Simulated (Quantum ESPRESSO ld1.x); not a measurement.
The numbers below are computed, except where a source is named.
Question: The aim is neutral americium in [Rn] 5f7 7s2. What will ld1.x (Quantum ESPRESSO 7.5) do with this input?

```
 &input
    zed=95.0,
    iswitch=1,
    rel=0,
    lsd=1,
    dft='PZ',
    config='[Rn] 5f7 7s2',
    verbosity='high',
    isic=1,
    latt=1,
    prefix='ld1',
    max_out_wfc=37,
    file_charge='ld1.rho',
 /
```

Answer: Refused. The program stops in ld1_readin with "isic and latter correction not allowed": the two corrections exclude each other.

Output (excerpt):

```
     Program LD1 v.7.5 starts

 %%%%%%%%%%%%%%%%%%%%%%%%%%%%%%%%%%%%%%%%%%%%%%%%%%%%%%%%%%%%%%%%%%%%%%%%%%%%%%
     Error in routine ld1_readin (1):
     isic and latter correction not allowed
 %%%%%%%%%%%%%%%%%%%%%%%%%%%%%%%%%%%%%%%%%%%%%%%%%%%%%%%%%%%%%%%%%%%%%%%%%%%%%%

     stopping ...
```

Run on one thread of a shared host, so times are rough (Intel(R) Xeon(R) Processor @ 2.60GHz): 0.29 s of CPU time, 0.91 s wall, peak memory 26 MiB.
